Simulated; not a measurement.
Results of a calculation; reference values are marked as such.
Fl V, configuration [Hg] 5f14 6p5 6d10 7s1 (not the ground configuration). Code: a radial shooting solver on a logarithmic mesh with Libxc functionals. Model: scalar-relativistic Kohn-Sham, LDA (Slater exchange, Perdew-Wang correlation), spin-polarised, spherical densities, finite nucleus; open shells are filled with parallel spins first (spin-orbit coupling, left out, can overturn this in heavy ions); Fermi nuclear charge, rms radius 6.1 fm (estimated from 0.836 A^(1/3) + 0.57 fm).

Unscreened Slater integrals over Kohn-Sham orbitals (eV). They are taken over the spin-up orbitals.

| integral | value |
|---|---|
| F0(7s,7s) | 12.609 |
| F0(7s,6d) | 14.072 |
| G2(7s,6d) | 4.7434 |
| F0(7s,6p) | 14.969 |
| G1(7s,6p) | 1.9564 |
| F0(7s,5f) | 15.905 |
| G3(7s,5f) | 0.79742 |
| F0(6d,6d) | 16.929 |
| F2(6d,6d) | 9.1657 |
| F4(6d,6d) | 6.2286 |
| F0(6d,6p) | 18.966 |
| F2(6d,6p) | 9.6194 |
| G1(6d,6p) | 10.980 |
| G3(6d,6p) | 6.9767 |
| F0(6d,5f) | 20.881 |
| F2(6d,5f) | 6.5707 |
| F4(6d,5f) | 3.3345 |
| G1(6d,5f) | 2.0909 |
| G3(6d,5f) | 1.9712 |
| G5(6d,5f) | 1.6226 |
| F0(6p,6p) | 22.364 |
| F2(6p,6p) | 12.283 |
| F0(6p,5f) | 26.197 |
| F2(6p,5f) | 10.608 |
| G2(6p,5f) | 4.8107 |
| G4(6p,5f) | 3.9212 |
| F0(5f,5f) | 36.527 |
| F2(5f,5f) | 18.709 |
| F4(5f,5f) | 12.536 |
| F6(5f,5f) | 9.3455 |

Derived for the open shells (J is the average intra-shell exchange parameter used in DFT+U). 6p: J = F2/5 = 2.457 eV.

Cost: the calculation behind this took 0.41 s of wall time on one thread (processor not recorded).
